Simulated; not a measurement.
Consider the substitution at a C–B bond: `[SiH3]CBS` + `OCO` → `OCOC[SiH3]` + `BS`.

Program: an electronic-structure code. Geometries: PBE0-D4/def2-TZVP. ΔE: electronic, gas phase. CBS: MP2 limit from def2 TZ/QZ plus the TZ coupled-cluster correction, frozen cores. This one scheme is used for every species. Functionals use def2-TZVPP. Each species was taken in one conformer, which may not be the lowest.

```json
{"level": "ωB97M-V", "ΔE (kJ/mol)": "119.6"}
{"level": "B2PLYP", "ΔE (kJ/mol)": "117.3"}
{"level": "MP2/def2-TZVPP", "ΔE (kJ/mol)": "128.4"}
{"level": "SCS-MP2/def2-TZVPP", "ΔE (kJ/mol)": "120.2"}
```

Q: What does CCSD(T)/CBS give? (Best estimate.)

A: Computed: +122.4 kJ/mol. The listed levels differ from it by -2.8, -5.1, 6.0, -2.2 kJ/mol.

Largest T1 diagnostic among the species: 0.015.

In def2-TZVPP, CCSD(T) changes the Hartree–Fock value by +7.6 kJ/mol (the triples alone add −0.0 kJ/mol) and MP2 changes it by +16.7 kJ/mol. From PBE to PBE0 (25 % exact exchange), in def2-TZVPP and without D4, ΔE moves by +4.4 kJ/mol.

CCSD(T)/CBS has its own doubt, a few kJ/mol and more with outer-core shells, so smaller differences from it don't rank the levels.

Wall-clock times of runs on species here (5 to 13 atoms): PBE0-D4/def2-TZVPP single point (4 runs), 0.55 to 4.9 s each; CCSD(T)/def2-TZVPP single point (4 runs), 1.5 s to 7.6 min each. They ran on 2 to 4 threads of AMD EPYC 7R13 or Arm Neoverse V1. The hosts were shared, so the times are rough. The program was a development build.
